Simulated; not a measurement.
All-electron atom: the strontium ion Sr3+ in [Ar] 3d10 4s2 4p5.

All-electron calculation, Dirac Kohn-Sham, BLYP, spin-unpolarised, spherical densities, finite nucleus; open shells fill j = l - 1/2 first; Fermi nuclear charge, rms radius 4.224 fm. Program: a radial shooting solver on a logarithmic mesh with Libxc functionals.

Energy parts (hartree):
total: -3178.05912
kinetic: 3273.88928
electron-nucleus: -7630.66196
Hartree: 1283.44756
exchange-correlation: -104.73400

Orbitals (lengths in bohr, moments of r in powers of bohr):
| orbital | occ. | eigenvalue (hartree) | <r^4> | small-component weight |
|---|---|---|---|---|
| 1s1/2 | 2 | -586.6944 | 0.00001102 | 1.91e-02 |
| 2s1/2 | 2 | -80.39275 | 0.002120 | 3.83e-03 |
| 2p1/2 | 2 | -73.27607 | 0.001434 | 3.83e-03 |
| 2p3/2 | 4 | -70.76010 | 0.001573 | 3.73e-03 |
| 3s1/2 | 2 | -13.35564 | 0.1213 | 9.68e-04 |
| 3p1/2 | 2 | -10.77138 | 0.1323 | 9.16e-04 |
| 3p3/2 | 4 | -10.38519 | 0.1436 | 8.88e-04 |
| 3d3/2 | 4 | -5.84579 | 0.1823 | 7.72e-04 |
| 3d5/2 | 6 | -5.77831 | 0.1875 | 7.64e-04 |
| 4s1/2 | 2 | -2.52836 | 5.977 | 1.93e-04 |
| 4p1/2 | 2 | -1.86765 | 9.731 | 1.57e-04 |
| 4p3/2 | 3 | -1.81997 | 10.48 | 1.52e-04 |
| 4d3/2 | 0 | -0.90446 | 44.73 | 8.09e-05 |
| 4d5/2 | 0 | -0.90005 | 45.58 | 8.02e-05 |
| 5s1/2 | 0 | -0.82117 | 170.0 | 4.72e-05 |

The highest occupied level is 4p3/2 at -49.524 eV. For comparison, the ionisation energy in NIST's Atomic Spectra Database is 56.280 eV (semi-empirical). In exact Kohn-Sham theory the highest level is minus the ionisation energy, but local and semilocal functionals leave it too shallow, through self-interaction and a potential that decays too fast; potentials with the right tail come closer. The density falls to 0.001 e/bohr^3 at r = 3.16 bohr. The electron density at the nucleus is 6.1e+04 e/bohr^3. Summed over all electrons, <r^2> = 22.25 bohr^2, which gives a Langevin (diamagnetic) susceptibility term of -17.6 x 10^-6 cm^3/mol.

Beside tabulated values, note that spin-unpolarised runs miss the spin-polarisation part of the exchange energy of open shells.

The calculation behind this took 0.11 s of wall time on one thread (processor not recorded).
